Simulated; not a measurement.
Reactions of BClH$_{6}$OSi$_{2}$ (`B[Si](O)([SiH3])Cl`).

Gas-phase electronic energies from the program, PBE0-D4/def2-TZVP geometries. CCSD(T)/CBS adds triple-zeta CCSD(T) − MP2 to the extrapolated MP2 energy (def2 sets, frozen cores). This one scheme is used for every species. Open shells (•) are unrestricted, without spin–orbit coupling. Each species was taken in one conformer, which may not be the lowest. Close contacts that the SMILES don't draw, and that count in the energies: Cl···B 2.33 Å in `B[Si](O)([SiH3])Cl`.

Task: Order these by ΔE at CCSD(T)/CBS, lowest first. (Estimate.)
A. `B[Si](O)([SiH3])Cl` + H₂ → `B[SiH](O)[SiH3]` + HCl
B. `B[Si](O)([SiH3])Cl` + `CN[SiH2]N` → `BN(C)[SiH2]N` + `O[SiH]([SiH3])Cl`
C. `B[Si](O)([SiH3])Cl` → `[BH2]`• + `O[Si]([SiH3])Cl`•
D. `B[Si](O)([SiH3])Cl` + H₂ → `B[SiH]([SiH3])Cl` + H₂O
E. `B[Si](O)([SiH3])Cl` + `OB[SiH2][AlH2]` → `BOB[SiH2][AlH2]` + `O[SiH]([SiH3])Cl`
F. `B[Si](O)([SiH3])Cl` + H₂ → `O[SiH]([SiH3])Cl` + BH₃
G. `B[Si](O)([SiH3])Cl` + H₂S → `O[Si]([SiH3])(S)Cl` + BH₃
H. `B[Si](O)([SiH3])Cl` + HCl → `O[Si]([SiH3])(Cl)Cl` + BH₃

Result: B (-176.2 kJ/mol), E (-145.8 kJ/mol), H (-136.1 kJ/mol), G (-96.3 kJ/mol), F (-46.0 kJ/mol), D (+58.7 kJ/mol), A (+78.7 kJ/mol), C (+357.0 kJ/mol).

Largest T1 diagnostic: 0.017, for `BOB[SiH2][AlH2]`.

Wall-clock times of runs on species here (2 to 14 atoms): PBE0-D4/def2-TZVP relaxation (17 runs), 0.15 s to 2.9 min each; PBE0-D4/def2-TZVP vibrational analysis (15 runs), 0.15 s to 3.2 min each. They ran on 2 to 4 threads of various AMD EPYC, Arm Neoverse and Intel Xeon processors (where recorded). Some hosts were shared, so the times are rough. The program was a development build.
